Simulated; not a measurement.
Compare A (`[SiH3]C1=NC1`) with its isomer B (`NC#C[SiH3]`).

Calculated with an electronic-structure code (gas phase, PBE0-D4/def2-TZVP geometries, no zero-point term in ΔE). CCSD(T)/CBS adds triple-zeta CCSD(T) − MP2 to the extrapolated MP2 energy (def2 sets, frozen cores). DFT in def2-TZVPP. B3LYP here is the variant with VWN-RPA as its local correlation; programs differ in this. One conformer a species, not always the lowest.

A:

Z-matrix (Å, degrees):
```
Si
C 1 1.859
H 1 1.483 2 107.7
H 1 1.483 2 107.7 3 118.2
H 1 1.482 2 109.7 3 -120.9
N 2 1.256 1 141.4 3 121.1
C 2 1.461 1 151.9 3 -59.0
H 7 1.086 2 120.2 1 79.0
H 7 1.086 2 120.2 1 -78.9
```

B:

```xyz
9

N     1.396   -1.208   -1.592
C     0.629   -0.550   -0.720
C    -0.105    0.013    0.064
Si   -1.195    0.855    1.230
H     1.580   -0.740   -2.466
H     2.202   -1.678   -1.211
H    -1.491    2.225    0.737
H    -0.533    0.954    2.557
H    -2.481    0.129    1.401
```

(1) Which isomer does CCSD(T)/CBS put lower? Give the gap. (An estimate is asked.)

(2) Give E(B) − E(A) in kcal/mol with PBE0-D4, MP2/def2-TZVPP, LDA (SPW92), B3LYP, ωB97M-V, PBE-D4, CCSD/def2-TZVPP. (An estimate is asked.)

(3) Does the order hold for the free energy at 298.15 K (harmonic terms from PBE0-D4)? (Best estimate.)

Largest T1 diagnostic: 0.013.

Answers

(1) The calculation gave: B, by 12.7 kcal/mol.

(2) The program gave: PBE0-D4 -11.6, MP2/def2-TZVPP -12.7, LDA (SPW92) -13.5, B3LYP -15.2, ωB97M-V -12.3, PBE-D4 -10.9, CCSD/def2-TZVPP -12.3. None reverses the order clearly.

(3) The calculation gave: Yes: G(B) − G(A) = -14.1 kcal/mol, for one conformer each. Modes under 60 cm⁻¹, often nearly free rotors, make the harmonic entropy too high.

In def2-TZVPP, CCSD(T) changes the Hartree–Fock value by +5.9 kcal/mol (the triples alone add +0.8 kcal/mol) and MP2 changes it by +4.6 kcal/mol. At CCSD(T), def2-SVP lies +4.5 kcal/mol from the extrapolated value and def2-TZVPP +1.2 kcal/mol.

Wall times of runs on species here (9 atoms): PBE-D4/def2-TZVPP single point (2 runs), 1.5 to 2.8 s each; PBE0-D4/def2-TZVPP single point (2 runs), 1.7 to 2.8 s each; B97M-V/def2-TZVPP single point (2 runs), 4.2 to 9.5 s each; wB97M-V/def2-TZVPP single point (2 runs), 6 to 12 s each; CCSD(T)/def2-TZVPP single point (2 runs), 21 to 71 s each; PBE0-D4/def2-TZVP vibrational analysis (2 runs), 68 s to 2 min each. They ran on 2 threads of Arm Neoverse V1 or Intel Xeon 6975P-C. The hosts were shared, and the program was a development build.
